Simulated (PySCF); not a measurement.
Molecule: `N[SiH2]S[SiH2]P`, H8NPSSi2.

Mapped SMILES: `[NH2:1][SiH2:2][S:3][SiH2:4][PH2:5]` (H(Xn): hydrogen on atom n).

Spin–spin couplings on one PBE0-D3(BJ)/def2-SVP geometry, PySCF, gas phase, non-relativistic, equivalent pairs averaged (spin–dipole term only in couplings to heteroatoms); isotopes 29Si, 1H, 31P, 15N, 33S; functional B3LYP.

Question: How do the couplings (Hz) change with the basis set? Times are CPU seconds on shared hosts with different chips, so compare them loosely. Far from the basis limit: 6-31G*, pcJ-0, def2-TZVP, cc-pVTZ.

Answer: 
```
basis set  functions  1J(Si2,H(Si2))  1J(Si4,H(Si4))  1J(P5,H(P5))  1J(N1,H(N1))  1J(N1,Si2)  1J(S3,Si4)  1J(Si2,S3)  core-s
   6-31G*        102          -210.0          -195.3         169.6         -78.8        18.0        17.9        16.4      34
    pcJ-0        105          -245.0          -225.7          99.4         -71.2         8.8        55.0        53.4      19
def2-TZVP        227          -200.1          -182.7         147.8         -78.1        13.4        22.7        20.8      62
  cc-pVTZ        278          -187.6          -171.4         122.9         -70.9        12.0        25.8        23.6     150
```

The Fermi-contact term samples the wavefunction at the nucleus, which is why sets with added tight s functions (names with J) are made for couplings.

Hardware for the timed runs behind this: one thread of Arm Neoverse N1 or Arm Neoverse V1. The machines were shared with other jobs.
